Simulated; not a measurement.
Reactions of C3H6Te (`C=CC[TeH]`).

Computed with an electronic-structure code on PBE0-D4/def2-TZVP structures; ΔE is electronic, products minus reactants. CCSD(T)/CBS adds triple-zeta CCSD(T) − MP2 to the extrapolated MP2 energy (def2 sets, frozen cores). This one scheme is used for every species, atoms too. Functionals use def2-TZVPP. Open shells (•) are unrestricted, without spin–orbit coupling. Spin–orbit coupling would lower the free atoms: a little for C, F; strongly for Te. def2 core potentials past Kr. Bonds to Se, Te are less sure, by a few kJ/mol each and by 10 to 20 or more in all where they break to atoms, as the def2 sets lack core-valence functions. Scalar relativity is left out up to krypton. One conformer a species, not always the lowest.

```json
{"reaction": "`C=CC[TeH]` + `C=O` → `O=C[TeH]` + `C=CC`", "CCSD(T)/CBS(def2) (kJ/mol)": "-30"}
{"reaction": "`C=CC[TeH]` + `C=CN[SiH3]` → `C=CCN([SiH3])C=C` + H₂Te", "CCSD(T)/CBS(def2) (kJ/mol)": "32"}
{"reaction": "`C=CC[TeH]` → 3 C• + 6 H• + Te•", "CCSD(T)/CBS(def2) (kJ/mol)": "?"}
{"reaction": "`C=CC[TeH]` + `CNC` → `CNC[TeH]` + `C=CC`", "CCSD(T)/CBS(def2) (kJ/mol)": "0"}
{"reaction": "`C=CC[TeH]` + `[CH3]`• → `C=CC[Te]`• + CH₄", "CCSD(T)/CBS(def2) (kJ/mol)": "?"}
{"reaction": "`C=CC[TeH]` + `C=N` → `C=NC[TeH]` + `C=C`", "CCSD(T)/CBS(def2) (kJ/mol)": "?"}
{"reaction": "`C=CC[TeH]` + `CC[SeH]` → `CC([SeH])[TeH]` + `C=CC`", "CCSD(T)/CBS(def2) (kJ/mol)": "0"}
{"reaction": "`C=CC[TeH]` + CH₃NH₂ → `CNC[TeH]` + `C=C`", "CCSD(T)/CBS(def2) (kJ/mol)": "39"}
{"reaction": "`C=CC[TeH]` + F• → `C=CC[Te]`• + H–F", "CCSD(T)/CBS(def2) (kJ/mol)": "-282"}
{"reaction": "`C=CC[TeH]` → H• + `C=CC[Te]`•", "CCSD(T)/CBS(def2) (kJ/mol)": "314"}
```

Fill in the missing values. (Estimate.)

Computed: `C=CC[TeH]` → 3 C• + 6 H• + Te•: +3700.5 kJ/mol; `C=CC[TeH]` + `[CH3]`• → `C=CC[Te]`• + CH₄: -158.4 kJ/mol; `C=CC[TeH]` + `C=N` → `C=NC[TeH]` + `C=C`: +23.2 kJ/mol.

Largest T1 diagnostic: 0.016, for `O=C[TeH]`.

Wall-clock times of runs on species here (2 to 18 atoms): PBE0-D4/def2-TZVPP single point (19 runs), 0.15 to 9.5 s each on 2 to 4 threads, plus one NVIDIA H100 GPU for one of the runs; PBE0-D4/def2-TZVP vibrational analysis (17 runs), 1.2 s to 4.3 min each on 2 to 4 threads, plus one NVIDIA H100 GPU for one of the runs. They ran on various AMD EPYC and Arm Neoverse processors (where recorded). Some hosts and some GPUs were shared, so the times are rough. The program was a development build.
